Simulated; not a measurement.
Mulliken charges of C2H4SSi, SMILES `C#C[SiH2]S` from B3LYP/def2-TZVPP (PBE0-D4/def2-TZVP geometry).

| atom | x (Å) | y (Å) | z (Å) | charge (e) |
| --- | --- | --- | --- | --- |
| C1 | 0.174 | 1.757 | -1.566 | 0.004 |
| C2 | 0.209 | 0.927 | -0.692 | -0.419 |
| Si3 | 0.255 | -0.327 | 0.624 | 0.432 |
| S4 | -1.257 | -1.748 | 0.123 | -0.248 |
| H5 | 0.144 | 2.490 | -2.339 | 0.244 |
| H6 | -0.017 | 0.316 | 1.932 | -0.059 |
| H7 | 1.598 | -0.956 | 0.662 | -0.059 |
| H8 | -1.015 | -2.517 | 1.200 | 0.103 |

Question: By hand: the dipole of these point charges (1 e Å = 4.8032 D).

Answer: Σ q r = (0.172, 0.297, -0.077) e Å, of length 0.352 e Å = 1.69 D.

Question: How does the dipole of the full density compare? (An estimate is asked.)

Answer: Computed: (0.112, 0.078, 0.065) e Å, 0.73 D; the point charges give 2.32 times that, at 45° from its direction.

Point charges leave out the atoms' own dipoles, such as those of lone pairs, and Mulliken's split depends on the basis, so the two needn't agree.

B3LYP here is the variant with VWN-RPA as its local correlation; programs differ in this.

Wall-clock times of runs on this molecule (8 atoms): PBE0-D4/def2-TZVPP single point, 3.2 s; PBE0-D4/def2-TZVP relaxation, 22 s; PBE0-D4/def2-TZVP vibrational analysis, 2 min. They ran on 2 threads of Arm Neoverse V1. The hosts were shared with other jobs. The program was a development build.
